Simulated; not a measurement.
LaMe3 (C₃H₉La). The state is a singlet with charge 0. Geometry PBE0-D4/def2-SVP; atoms count from 1.

| atom | x (Å) | y (Å) | z (Å) |
| --- | --- | --- | --- |
| La1 | -0.290 | -0.401 | 0.901 |
| C2 | -1.936 | -0.798 | -0.927 |
| H3 | -2.370 | 0.152 | -1.294 |
| H4 | -2.787 | -1.443 | -0.626 |
| H5 | -1.458 | -1.290 | -1.796 |
| C6 | 1.867 | -1.322 | 0.063 |
| H7 | 2.373 | -1.999 | 0.781 |
| H8 | 2.584 | -0.508 | -0.164 |
| H9 | 1.727 | -1.897 | -0.873 |
| C10 | 0.031 | 2.068 | 0.981 |
| H11 | 1.090 | 2.343 | 0.811 |
| H12 | -0.266 | 2.523 | 1.947 |
| H13 | -0.564 | 2.574 | 0.196 |

In the def2 sets La takes a core potential; there is no spin–orbit coupling.

**Question.** Estimate the Mulliken populations from the PBE0/def2-TZVP orbitals of the program.

**Answer.** 
```
atom  charge (e)  d electrons
 La1        1.34         1.27
  C2       -0.83            –
  H3        0.13            –
  H4        0.12            –
  H5        0.13            –
  C6       -0.83            –
  H7        0.12            –
  H8        0.13            –
  H9        0.13            –
 C10       -0.83            –
 H11        0.13            –
 H12        0.12            –
 H13        0.13            –
```
Mulliken values and Mayer orders depend strongly on the basis.

**Question.** And the Mayer bond orders between bonded heavy atoms (over 0.3)?

**Answer.** La1–C2 0.79 (2.49 Å); La1–C6 0.79 (2.49 Å); La1–C10 0.79 (2.49 Å).
